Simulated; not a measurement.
Reaction (substitution at a C–C bond): `CCOC(=O)CC` + `BNC` → `BN(C)CC` + `CCOC=O`

Program: an electronic-structure code. Geometries: PBE0-D4/def2-TZVP. ΔE: electronic, gas phase. CCSD(T)/CBS is the MP2 limit (def2-TZVPP, def2-QZVPP) plus CCSD(T) − MP2 in def2-TZVPP, frozen cores. DFT in def2-TZVPP. B3LYP here is the variant with VWN-RPA as its local correlation; programs differ in this. One conformer a species, not always the lowest.

```json
{"level": "PBE-D4", "ΔE (kcal/mol)": "11.6", "difference from CCSD(T)/CBS": "-0.3"}
{"level": "r2SCAN-D4", "ΔE (kcal/mol)": "12.7", "difference from CCSD(T)/CBS": "0.8"}
{"level": "PBE0-D4", "ΔE (kcal/mol)": "12.5", "difference from CCSD(T)/CBS": "0.6"}
{"level": "B3LYP-D4", "ΔE (kcal/mol)": "12.1", "difference from CCSD(T)/CBS": "0.2"}
{"level": "ωB97X-V", "ΔE (kcal/mol)": "12.7", "difference from CCSD(T)/CBS": "0.8"}
{"level": "ωB97M-V", "ΔE (kcal/mol)": "12.8", "difference from CCSD(T)/CBS": "0.9"}
{"level": "B2PLYP", "ΔE (kcal/mol)": "12.3", "difference from CCSD(T)/CBS": "0.4"}
{"level": "PBE", "ΔE (kcal/mol)": "12.0", "difference from CCSD(T)/CBS": "0.1"}
{"level": "r2SCAN", "ΔE (kcal/mol)": "12.8", "difference from CCSD(T)/CBS": "0.9"}
{"level": "PBE0", "ΔE (kcal/mol)": "12.9", "difference from CCSD(T)/CBS": "1.0"}
{"level": "B3LYP", "ΔE (kcal/mol)": "12.9", "difference from CCSD(T)/CBS": "1.0"}
{"level": "HF/def2-TZVPP", "ΔE (kcal/mol)": "15.0", "difference from CCSD(T)/CBS": "3.1"}
{"level": "MP2/def2-TZVPP", "ΔE (kcal/mol)": "11.4", "difference from CCSD(T)/CBS": "-0.5"}
{"level": "SCS-MP2/def2-TZVPP", "ΔE (kcal/mol)": "11.5", "difference from CCSD(T)/CBS": "-0.4"}
{"level": "CCSD/def2-TZVPP", "ΔE (kcal/mol)": "12.2", "difference from CCSD(T)/CBS": "0.3"}
{"level": "CCSD(T)/def2-TZVPP", "ΔE (kcal/mol)": "11.7", "difference from CCSD(T)/CBS": "-0.2"}
{"level": "HF/def2-QZVPP", "ΔE (kcal/mol)": "14.9", "difference from CCSD(T)/CBS": "3.0"}
{"level": "MP2/def2-QZVPP", "ΔE (kcal/mol)": "11.6", "difference from CCSD(T)/CBS": "-0.3"}
{"level": "SCS-MP2/def2-QZVPP", "ΔE (kcal/mol)": "11.6", "difference from CCSD(T)/CBS": "-0.3"}
{"level": "HF/CBS(def2)", "ΔE (kcal/mol)": "14.9", "difference from CCSD(T)/CBS": "3.0"}
{"level": "MP2/CBS(def2)", "ΔE (kcal/mol)": "11.7", "difference from CCSD(T)/CBS": "-0.2"}
{"level": "CCSD/CBS(def2)", "ΔE (kcal/mol)": "12.5", "difference from CCSD(T)/CBS": "0.6"}
{"level": "CCSD(T)/CBS", "ΔE (kcal/mol)": "11.9", "difference from CCSD(T)/CBS": "0"}
```

Largest T1 diagnostic among the species: 0.014.

From PBE to PBE0 (25 % exact exchange), in def2-TZVPP and without D4, ΔE moves by +0.9 kcal/mol. In def2-TZVPP, CCSD(T) changes the Hartree–Fock value by −3.3 kcal/mol (the triples alone add −0.5 kcal/mol) and MP2 changes it by −3.5 kcal/mol. The D4 term adds −0.7 kcal/mol with B3LYP and −0.4 kcal/mol with PBE0; it sums over pairs of atoms, weighted by their polarisabilities, and B3LYP, whose exchange is more repulsive, gets the larger term.

CCSD(T)/CBS has its own doubt, a few kJ/mol and more with outer-core shells, so smaller differences from it don't rank the levels.

Wall times of runs on species here (9 to 17 atoms): PBE-D4/def2-TZVPP single point (4 runs), 0.9 to 12 s each on 2 to 4 threads, plus one NVIDIA H100 GPU for one of the runs; r2SCAN-D4/def2-TZVPP single point (4 runs), 1.5 to 15 s each on 2 to 4 threads, plus one NVIDIA H100 GPU for one of the runs; wB97M-V/def2-TZVPP single point (4 runs), 3 to 30 s each on 2 to 4 threads, plus one NVIDIA H100 GPU for one of the runs; B97M-V/def2-TZVPP single point (2 runs), 2.5 to 23 s each on 4 threads; PBE0-D4/def2-TZVP relaxation (4 runs), 4.7 to 60 s each on 2 to 4 threads, plus one NVIDIA H100 GPU for one of the runs; PBE0-D4/def2-TZVP vibrational analysis (2 runs), 28 s to 17 min each on 4 threads. They ran on various AMD EPYC, Arm Neoverse and Intel Xeon processors. The hosts and some GPUs were shared, and the program was a development build.
